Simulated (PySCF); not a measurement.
C3H11Si3, charge +1, singlet, geometry from GFN2-xTB (a state made from the parent by changing its charge). Base run: CCSD/STO-3G in PySCF.

The PySCF input:
```python
from pyscf import gto, scf, cc

mol = gto.M(
    atom='''
C     1.62216522   -0.45922490   -0.84338670
Si    0.38337537   -1.73916323   -0.31350314
C    -1.39476091   -1.20510418   -0.39493616
Si   -1.70957620    0.42269355    0.65805185
C    -0.40501302    1.68179612    0.07252196
Si    1.43455159    1.20002109    0.19069345
H     1.48411146   -0.19569501   -1.89219992
H     2.65054294   -0.80756342   -0.74599574
H     0.78599762   -2.98280475    0.32664587
H    -1.68606132   -0.97946169   -1.42097005
H    -2.07939048   -1.97695212   -0.04291549
H    -1.48520936    0.03871938    2.05370406
H    -3.08123531    0.84201252    0.38307377
H    -0.62797222    1.96414769   -0.95780627
H    -0.54359001    2.59192526    0.65401293
H     1.80297095    0.85166124    1.56493299
H     2.32857740    2.17948881   -0.42106704
''',
    basis='sto-3g',
    charge=1,
    verbose=4,
)

mf = scf.RHF(mol)
mf.kernel()

mycc = cc.CCSD(mf)
mycc.kernel()
print('E(CCSD) = %.10f' % mycc.e_tot)
```

The base was run again with changes. Order these runs by total energy, lowest first: method = mp2 | frozen = 19 | method = cisd | method = ccsd(t).

method = ccsd(t) (ΔE vs base (kcal/mol) -3.14), frozen = 19 (ΔE vs base (kcal/mol) 25.21), method = cisd (ΔE vs base (kcal/mol) 35.13), method = mp2 (ΔE vs base (kcal/mol) 51.75)
